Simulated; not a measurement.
Isolated molecules relaxed with PBE0-D4/def2-TZVP; ΔE leaves out vibrations. CCSD(T)/CBS adds triple-zeta CCSD(T) − MP2 to the extrapolated MP2 energy (def2 sets, frozen cores). This one scheme is used for every species. Functionals use def2-TZVPP. B3LYP here is the variant with VWN-RPA as its local correlation; programs differ in this. Each species was taken in one conformer, which may not be the lowest.

Consider the ligand exchange at the Si–C bond: `B[SiH2]C=N` + HCl → `B[SiH2]Cl` + `C=N`.

`B[SiH2]C=N`:

Z-matrix (Å, degrees):
```
Si
C 1 1.897
B 1 2.006 2 112.2
H 1 1.490 2 106.5 3 -127.3
H 1 1.496 2 108.4 3 115.8
N 2 1.268 1 126.1 3 122.7
H 2 1.098 1 118.0 3 -56.3
H 3 1.196 1 119.7 2 40.2
H 3 1.195 1 122.6 2 -141.7
H 6 1.023 2 111.3 1 0.8
```

HCl:

Z-matrix (Å, degrees):
```
Cl
H 1 1.279
```

`B[SiH2]Cl`:

```xyz
7

B     0.124   -0.977    0.744
Si   -0.157    0.570   -0.497
Cl    1.295    2.030   -0.344
H    -0.680   -1.864    0.729
H     1.049   -1.064    1.493
H    -0.162    0.091   -1.906
H    -1.469    1.215   -0.220
```

`C=N`:

```xyz
5

C    -0.314   -0.170    0.157
N     0.873   -0.186   -0.266
H    -0.966    0.712    0.164
H    -0.746   -1.093    0.549
H     1.153    0.736   -0.604
```

**Question.** Is it downhill or uphill in electronic energy at CCSD(T)/CBS, and by how much? (An estimate is asked.)

**Answer.** Computed: Downhill: ΔE = -1.09 eV.

**Question.** What do these levels give: B3LYP-D4, ωB97X-V, PBE0, r2SCAN0, BHLYP, CCSD/def2-SVP, CCSD(T)/def2-SVP, MP2/def2-TZVPP, CCSD/def2-TZVPP, CCSD(T)/def2-TZVPP, MP2/def2-QZVPP, SCS-MP2/def2-QZVPP? (Estimate.)

**Answer.** Computed: B3LYP-D4 -1.07, ωB97X-V -1.10, PBE0 -1.07, r2SCAN0 -1.12, BHLYP -1.17, CCSD/def2-SVP -1.07, CCSD(T)/def2-SVP -1.04, MP2/def2-TZVPP -1.11, CCSD/def2-TZVPP -1.09, CCSD(T)/def2-TZVPP -1.06, MP2/def2-QZVPP -1.13, SCS-MP2/def2-QZVPP -1.14 eV.

**Question.** What do rigid-rotor, harmonic-oscillator terms from PBE0-D4/def2-TZVP frequencies (298.15 K, 1 bar) make of the CCSD(T)/CBS value? (Estimate.)

**Answer.** The calculation gave: ΔZPE = +0.10 eV, ΔH = -1.01 eV, ΔS = 15 J/(mol·K), ΔG = -1.06 eV.

Largest T1 diagnostic among the species: 0.014.

Leaving LDA and LC-ωPBE aside and taking each functional with its dispersion term where it has one, the values, not all of them listed here, spread over 0.19 eV, from BHLYP-D4 to revPBE-D4. LDA lies +0.08 eV from PBE without D4. From PBE to PBE0 (25 % exact exchange), in def2-TZVPP and without D4, ΔE moves by −0.08 eV. At CCSD(T), def2-SVP lies +0.05 eV from the extrapolated value and def2-TZVPP +0.03 eV.

Wall-clock times of runs on species here (2 to 10 atoms): CCSD(T)/def2-SVP single point (4 runs), 0.1 to 2.6 s each; PBE0-D4/def2-TZVPP single point (4 runs), 0.2 to 2.6 s each; B3LYP-D4/def2-TZVPP single point (4 runs), 0.25 to 4 s each; wB97X-V/def2-TZVPP single point (4 runs), 0.6 to 8 s each; CCSD(T)/def2-QZVPP single point (2 runs), 0.95 to 21 s each; PBE0-D4/def2-TZVP vibrational analysis (4 runs), 1.5 s to 2 min each. They ran on 2 threads of Arm Neoverse V2 (where recorded). Some hosts were shared with other jobs. The program was a development build.
